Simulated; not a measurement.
Results of a calculation; reference values are marked as such.
Minus the highest occupied eigenvalue as an estimate of the ionisation energy, Ac60+ to Ac79+. The LB94 potential has the -1/r tail that LDA and GGA lack but no energy functional. Code: a radial shooting solver on a logarithmic mesh with Libxc functionals. Model: scalar-relativistic Kohn-Sham, LB94 model potential, spin-polarised, spherical densities, finite nucleus; open shells are filled with parallel spins first (spin-orbit coupling, left out, can overturn this in heavy ions); Fermi nuclear charge, rms radius 5.6697 fm.

species  configuration     HOMO  -e(HOMO) (eV)  <r> (bohr)  IE, NIST (eV)       kind
Ac60+    [Ar] 3d10 4s1    4s up         4211.4       0.298           4175  semi-emp.
Ac61+        [Ar] 3d10       3d         6814.0       0.140           6767     theory
Ac62+         [Ar] 3d9  3d down         6976.9       0.139           6923     theory
Ac63+         [Ar] 3d8  3d down         7141.0       0.138           7088     theory
Ac64+         [Ar] 3d7  3d down         7306.2       0.137           7265     theory
Ac65+         [Ar] 3d6  3d down         7472.2       0.136           7430     theory
Ac66+         [Ar] 3d5    3d up         7674.4       0.135           7600     theory
Ac67+         [Ar] 3d4    3d up         7845.4       0.134           7950     theory
Ac68+         [Ar] 3d3    3d up         8017.6       0.133           8120     theory
Ac69+         [Ar] 3d2    3d up         8190.8       0.133           8310     theory
Ac70+         [Ar] 3d1    3d up         8364.9       0.132           8480     theory
Ac71+             [Ar]       3p         9204.9       0.147           8970     theory
Ac72+     [Ne] 3s2 3p5  3p down         9361.7       0.147           9120     theory
Ac73+     [Ne] 3s2 3p4  3p down         9518.9       0.146           9290     theory
Ac74+     [Ne] 3s2 3p3    3p up         9700.4       0.146           9440     theory
Ac75+     [Ne] 3s2 3p2    3p up         9860.1       0.145          10480     theory
Ac76+     [Ne] 3s2 3p1    3p up        10020.2       0.144          10660     theory
Ac77+         [Ne] 3s2       3s        11083.6       0.144          11030     theory
Ac78+         [Ne] 3s1    3s up        11253.2       0.143          11200     theory
Ac79+             [Ne]       2p          24324      0.0546          23480     theory

Reference values: NIST Atomic Spectra Database (exp. = measured, semi-emp. = semi-empirical, theory = theoretical value adopted there). Open shells are spherical and high-spin; term and fine-structure splittings are not resolved. Spin-orbit splitting is averaged out at the scalar-relativistic level.

Time and hardware: 20 timed runs behind this took 0.08 to 0.17 s of wall time each (median 0.14 s), on one thread (processor not recorded).
